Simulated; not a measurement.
InMe2Cl (C₂H₆ClIn). Charge 0, multiplicity 3. Geometry PBE0-D4/def2-SVP, that of the neutral singlet.

```csv
atom,x (Å),y (Å),z (Å)
In1,-0.263,0.209,0.329
C2,-1.469,-0.967,-1.005
H3,-1.198,-2.029,-0.913
H4,-1.301,-0.653,-2.046
H5,-2.528,-0.837,-0.746
C6,1.818,0.689,0.567
H7,2.169,1.263,-0.303
H8,2.415,-0.232,0.641
H9,1.951,1.288,1.477
Cl10,-1.595,1.269,1.999
```

In the def2 sets In takes a core potential; there is no spin–orbit coupling. At PBE0-D4/def2-TZVP a singlet of charge 0 lies 4.78 eV below the triplet at the same geometry.

Q: Estimate the α-spin orbital energies around the gap (eV) with PBE-D4/def2-TZVP, r2SCAN-D4/def2-TZVP, PBE0-D4/def2-TZVP.

A: 
```csv
orbital,PBE-D4/def2-TZVP,r2SCAN-D4/def2-TZVP,PBE0-D4/def2-TZVP
HOMO−5,-10.38,-10.84,-11.97
HOMO−4,-8.26,-8.58,-9.59
HOMO−3,-7.95,-8.20,-9.12
HOMO−2,-7.53,-7.80,-8.75
HOMO−1,-7.50,-7.73,-8.75
HOMO,-2.19,-2.39,-2.93
LUMO,-2.03,-2.01,-1.35
LUMO+1,-0.31,0.12,0.37
LUMO+2,0.01,0.64,0.63
LUMO+3,0.92,1.49,1.48
LUMO+4,1.00,1.66,1.79
LUMO+5,1.36,1.95,2.14
β HOMO,-7.33,-7.50,-8.36
β LUMO,-6.75,-6.71,-6.21
```

Wall times with 10 atoms in the input: PBE-D4/def2-TZVP single point, 6 s; PBE0-D4/def2-TZVP single point, 13 s; r2SCAN-D4/def2-TZVP single point, 15 s. They ran on 2 threads of Arm Neoverse V1. This isn't a like-for-like benchmark. The hosts were shared, so the times are rough. The program was a development build.
